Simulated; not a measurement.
Values are calculated unless marked as measured or tabulated.
The radon ion Rn2+, 84 electrons, occupied as [Xe] 4f14 5d10 6s1.75 6p4 5f0.25 (fractional occupations, a model configuration). Level of theory: Dirac Kohn-Sham, PBE, spin-unpolarised, spherical densities, finite nucleus; open shells fill j = l - 1/2 first; Fermi nuclear charge, rms radius 5.6915 fm (a radial shooting solver on a logarithmic mesh with Libxc functionals).

Unscreened Slater integrals over Kohn-Sham orbitals (eV). Large and small components are both included. Empty in this configuration: 7s1/2.

\begin{tabular}{lr}
integral & value \\ \hline
F0(5f5/2,5f5/2) & 7.1015 \\
F2(5f5/2,5f5/2) & 3.1507 \\
F4(5f5/2,5f5/2) & 1.9391 \\
F0(5f5/2,6p3/2) & 8.4478 \\
F2(5f5/2,6p3/2) & 3.8592 \\
G2(5f5/2,6p3/2) & 3.2551 \\
G4(5f5/2,6p3/2) & 2.1983 \\
F0(5f5/2,6p1/2) & 8.7757 \\
G2(5f5/2,6p1/2) & 3.2292 \\
F0(5f5/2,6s1/2) & 9.1345 \\
G3(5f5/2,6s1/2) & 2.4561 \\
F0(5f5/2,7s1/2) & 6.1793 \\
G3(5f5/2,7s1/2) & 1.7042 \\
F0(6p3/2,6p3/2) & 10.597 \\
F2(6p3/2,6p3/2) & 5.8054 \\
F0(6p3/2,6p1/2) & 11.144 \\
G2(6p3/2,6p1/2) & 5.8712 \\
F0(6p3/2,6s1/2) & 11.727 \\
G1(6p3/2,6s1/2) & 7.0108 \\
F0(6p3/2,7s1/2) & 6.9092 \\
G1(6p3/2,7s1/2) & 0.93304 \\
F0(6p1/2,6p1/2) & 11.827 \\
F0(6p1/2,6s1/2) & 12.577 \\
G1(6p1/2,6s1/2) & 8.5318 \\
F0(6p1/2,7s1/2) & 7.0281 \\
G1(6p1/2,7s1/2) & 0.63590 \\
F0(6s1/2,6s1/2) & 13.541 \\
F0(6s1/2,7s1/2) & 7.1576 \\
G0(6s1/2,7s1/2) & 0.36820 \\
F0(7s1/2,7s1/2) & 5.7776 \\
\end{tabular}

Timing: the calculation behind this took 0.21 s (wall time) on one thread (processor not recorded).
